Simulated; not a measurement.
Task: Species: Rn. Configuration: [Rn]. All-electron calculation, scalar-relativistic Kohn-Sham, BLYP, spin-polarised, spherical densities, finite nucleus; Fermi nuclear charge, rms radius 5.6915 fm. Program: a radial shooting solver on a logarithmic mesh with Libxc functionals. Some entries of the table are withheld. Estimate them.

| orbital | occ. | eigenvalue (eV) | <r> (bohr) | <1/r> (bohr^-1) |
|---|---|---|---|---|
| 1s | 2 | -98560.44 | (1) | 109.2 |
| 2s | 2 | -17949.56 | 0.06326 | 25.70 |
| 2p | 6 | -15227.82 | 0.05799 | 22.18 |
| 3s | 2 | -4401.965 | 0.1632 | 9.515 |
| 3p | 6 | -3631.968 | 0.1660 | 8.506 |
| 3d | 10 | (2) | 0.1506 | 7.949 |
| 4s | 2 | -1048.920 | 0.3567 | (3) |
| 4p | 6 | -796.6997 | 0.3817 | 3.679 |
| 4d | 10 | -519.0654 | 0.3988 | 3.317 |
| 4f | 14 | -216.4438 | (4) | 2.951 |
| 5s | 2 | -201.2545 | 0.7688 | (5) |
| 5p | 6 | -127.5584 | (6) | 1.544 |
| 5d | 10 | -46.0520 | 1.077 | 1.220 |
| 6s | 2 | -21.7188 | 1.862 | 0.6965 |
| 6p | 6 | -7.5435 | 2.489 | 0.5146 |

Result: 
(1) 1s <r> (bohr): 0.01504
(2) 3d eigenvalue (eV): -2892.279
(3) 4s <1/r> (bohr^-1): 4.123
(4) 4f <r> (bohr): 0.4072
(5) 5s <1/r> (bohr^-1): 1.792
(6) 5p <r> (bohr): 0.8706

Time and hardware: the calculation behind this took 0.33 s on one thread (processor not recorded).
